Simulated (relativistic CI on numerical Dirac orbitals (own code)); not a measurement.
Computed by Dirac-Coulomb-Breit CI, orbitals from a KLI potential per configuration, model QED (radiative potential, 1s self-energy scaled to tabulated hydrogen-like ionisation energies), unscaled Slater integrals (own radial code, finite nucleus).

The strongest absorption lines from the ground level of an ion, among the configurations computed and to levels below about 783 eV (vacuum wavelength in Å, gf): 15.827 (0.34), 15.882 (0.2), 15.966 (0.11), 15.975 (0.14), 15.983 (0.062), 16.046 (0.055), 16.097 (0.08), 27.115 (2.6).

Problem. Which ion is it?
A. Rf⁴⁵⁺
B. Cn⁵³⁺
C. Fm⁴¹⁺
D. Hs⁴⁹⁺

Solution. A. Rf⁴⁵⁺ has 59 electrons and the ground level 4s²4p⁶4d¹⁰4f¹³ ²F°7/2; the strongest line goes to 4s²4p⁶4d⁹4f¹⁴ ²D5/2. The pattern of lines fixes the number of electrons, and along that sequence the line energies rise steadily with the charge (about as its square where n changes within one kind of shell, about linearly where n is kept but much faster in heavy ions where fine structure, which grows about as Z⁴, sets the gap, and irregularly where shells cross), which fixes Z. Configurations outside the model, such as inner-shell arrays, can give stronger lines. At this charge energies of transitions that change n are usually good to better than 1 %, and those within a shell (Δn = 0) to a few per cent.

LS names give the leading component of a level, which can be under half, so a name can repeat, a term be missing and a line seem to break the LS rules.

Timing: the calculation behind this took 3.6 s of wall time on one thread (processor not recorded).
